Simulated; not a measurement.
C₃H₉FGe (`[CH3][Ge]([CH3])([CH3])[F]`) at its PBE0-D4/def2-TZVP geometry, where that method's forces vanish. Total charge 0; spin multiplicity 1.

```xyz
14

C    -0.4682   -0.7103    1.6762
Ge    0.3631   -0.0801    0.0373
C    -0.2134   -1.0521   -1.5429
C     0.2870    1.8496   -0.1738
F     2.0717   -0.4574    0.2126
H    -0.3085   -1.7833    1.7899
H    -1.5429   -0.5175    1.6602
H    -0.0355   -0.1994    2.5373
H    -0.0525   -2.1222   -1.4050
H     0.3537   -0.7229   -2.4145
H    -1.2751   -0.8809   -1.7327
H    -0.7460    2.1820   -0.2960
H     0.8571    2.1539   -1.0526
H     0.7094    2.3406    0.7039
```

What forces (eV/Å) does r2SCAN-D4/def2-TZVPP give on these atoms in the Gaussian-basis code of the program? (Estimate.)

The calculation gave: 
```
C1  -0.006 -0.008  0.020
Ge2 -0.024  0.005 -0.003
C3  -0.003 -0.012 -0.018
C4   0.003  0.022 -0.002
F5   0.017 -0.004  0.002
H6  -0.004  0.020 -0.003
H7   0.019 -0.005  0.004
H8  -0.008 -0.009 -0.016
H9  -0.004  0.020 -0.002
H10 -0.011 -0.005  0.016
H11  0.020 -0.006  0.000
H12  0.020 -0.002  0.002
H13 -0.011 -0.006  0.016
H14 -0.008 -0.009 -0.016
```

Wall-clock times of runs on this molecule (14 atoms): PBE0-D4/def2-TZVPP single point, 3.8 s; r2SCAN-D4/def2-TZVPP single point, 6 s; PBE0-D4/def2-TZVP relaxation, 20 s; PBE0-D4/def2-TZVP vibrational analysis, 3.9 min. They ran on 4 threads of Arm Neoverse V2. The hosts were shared with other jobs. The program was a development build.
